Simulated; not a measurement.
Starting geometry of a relaxation: GaO4, start arrangement: trigonal bipyramid, atoms in the order O-O-Ga-O-O.

```xyz
5

O      0.9066     0.0000     0.0000
O     -0.4533     0.7851     0.0000
Ga    -0.4533    -0.7851     0.0000
O      0.0000     0.0000     1.2876
O      0.0000     0.0000    -1.2876
```
Charge 0, spin multiplicity 2.

Calculation: PBE-D3(BJ)/def2-TZVP, unrestricted as run.

After 20 energy evaluations the energy has fallen by 402.5 kcal/mol and the atoms rearrange to a network that is planar, 5 bonds (1 Ga with 3 neighbours, 1 O with 1 neighbour, 3 O with 2 neighbours), SMILES [O][Ga]1[O]O[O]1. Against the start: No longer counted as bonds: O1–O2 (1.57 → 4.12 Å), O1–Ga3 (1.57 → 2.43 Å), O2–O4 (1.57 → 3.48 Å), O2–O5 (1.57 → 3.48 Å). The end point (C2v): minimum.

Final geometry:
```xyz
5

O      1.5967    -0.3750    -0.0277
O     -2.4163     0.5677     0.0421
Ga    -0.7722     0.1811     0.0133
O      0.8386    -0.0866     1.0885
O      0.7532    -0.2872    -1.1162
```

At the end point <S²> = 0.76. The multiplicity was held at 2; other spin states were not compared, and one may lie lower. Bonds are judged by distance (1.2 times the sum of covalent radii, 1.32 for bridging hydrogen, 1.5 where pieces are held stiffly; atoms across a flat four-ring of two O, N, S or halogen bridges, and doubly bridged s-block atoms, are not joined).

The first relaxation and Hessian took about 9 core-minutes (a rough figure).
